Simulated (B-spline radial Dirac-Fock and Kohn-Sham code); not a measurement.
Level of theory: relaxed Dirac-Fock hole states (ΔSCF) with Breit and QED corrections and a finite nucleus; a radial finite-basis atomic code. Correlation and solid-state effects are left out.

Q: Identify the element and charge state from the binding energies below (tabulated ground configuration; the least bound level is included).

| level | binding energy (eV) |
| --- | --- |
| 1s | 113345.7 |
| 2s | 26162.8 |
| 2p1/2 | 25461.6 |
| 3s | 10422.9 |
| 3p | 9580.5 |

A: Ac⁷³⁺: Z = 89 with 16 electrons, [Ne] 3s2 3p4. The hydrogen-like estimate √(E/Ry) = 91.3 for the K level lies 2.3 above Z (screening lowers it, relativity raises it); the outermost level, at 9580.5 eV, fixes the charge.

Q: Identify the element and charge state from the binding energies below (tabulated ground configuration; the least bound level is included).

```tsv
level	binding energy (eV)
L1	6315.2
L2	6004.7
L3	5751.9
M1	2293.8
M2	2168.9
M3	2110.5
M4,5	1945.6
```

A: Sb³²⁺: Z = 51 with 19 electrons, [Ar] 3d1.

Values without a named source are computed, but for edge energies of neutral atoms, which are taken from tables.
